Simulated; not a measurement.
Polarisability of the zinc ion Zn+, [Ar] 3d10 4s1, at imaginary frequency. Method: scalar-relativistic Kohn-Sham, LB94 model potential, spin-polarised, spherical densities, finite nucleus; open shells are filled with parallel spins first; Fermi nuclear charge, rms radius 3.9283 fm; computed with a radial shooting solver on a logarithmic mesh with Libxc functionals. Response by self-consistent Sternheimer equations with the Hartree and adiabatic LDA kernel, the relativistic mass of each level held fixed and spin-orbit coupling left out.

w (hartree),alpha1(iw) (bohr^3),alpha2(iw) (bohr^5)
0.00266,13.55,50.30
0.0143,13.52,50.26
0.0360,13.36,50.05
0.0697,12.89,49.36
0.118,11.85,47.71
0.186,10.12,44.43
0.280,7.930,38.95
0.413,5.776,31.28
0.605,4.015,22.53
0.892,2.712,14.45
1.35,1.774,8.295
2.12,1.089,4.262
3.59,0.5835,1.892
6.94,0.2382,0.6467
17.5,0.05470,0.1242

Static values: alpha1 = 13.55 bohr^3 (2.008 angstrom^3; uncoupled 19.12), alpha2 = 50.30 bohr^5, alpha3 = 397.0 bohr^7. C6 = 52.27, C8 = 1156, triple-dipole C9 = 477.6 atomic units. One-pole (London) frequency 4 C6 / (3 alpha1^2) = 0.380 hartree, against 0.735 for minus the highest occupied eigenvalue.

The calculation behind this took 1.3 s of wall time on one thread (processor not recorded).
